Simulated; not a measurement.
Values are calculated unless marked as measured or tabulated.
Species: Lr. Configuration: [Rn] 5f13 7s2 7p2 (not the ground configuration). Level of theory: scalar-relativistic Kohn-Sham, PBE, spin-polarised, spherical densities, point nucleus; open shells are filled with parallel spins first (spin-orbit coupling, left out, can overturn this in heavy ions) (a radial shooting solver on a logarithmic mesh with Libxc functionals).

Radial electron density D(r) = 4 pi r^2 rho(r):

```
   r/bohr * D(r) (the largest magnitude, 210, reaches the edge; | marks zero)
 0.002955 |                             *
 0.003496 |                                 *
 0.004102 |                                    *
 0.004814 |                                      *
 0.005695 |                                       *
 0.006683 |                                        *
 0.007905 |                                       *
 0.009277 |                                      *
  0.01097 |                                    *
  0.01288 |                                  *
  0.01523 |                                  *
  0.01788 |                                    *
  0.02115 |                                        *
  0.02482 |                                              *
  0.02936 |                                                   *
  0.03445 |                                                      *
  0.04043 |                                                     *
  0.04782 |                                                *
  0.05612 |                                            *
  0.06639 |                                           *
  0.07791 |                                               *
  0.09216 |                                                    *
   0.1082 |                                                     *
   0.1279 |                                              *
   0.1501 |                                      *
   0.1776 |                                  *
   0.2084 |                                     *
   0.2446 |                                        *
   0.2893 |                                   *
   0.3395 |                         *
   0.4016 |                 *
   0.4713 |              *
   0.5575 |              *
   0.6543 |             *
    0.774 |          *
   0.9083 |       *
    1.074 |     *
    1.261 |   *
    1.492 |  *
     1.75 | *
    2.054 |*
     2.43 |*
    2.851 *
    3.373 *
    3.958 *
    4.682 *
    5.495 *
      6.5 *
    7.628 *
    9.023 *
    10.59 *
    12.53 *
     14.7 *
```

D(r) has 5 maxima, at r = 0.00663, 0.0356, 0.101, 0.243, 0.553 bohr, and minima at 0.0143, 0.0633, 0.176, 0.491 bohr, inside which lie 1.81, 10.69, 30.31, 63.43 electrons.

The calculation behind this needed 0.41 s of wall time on one thread (processor not recorded).
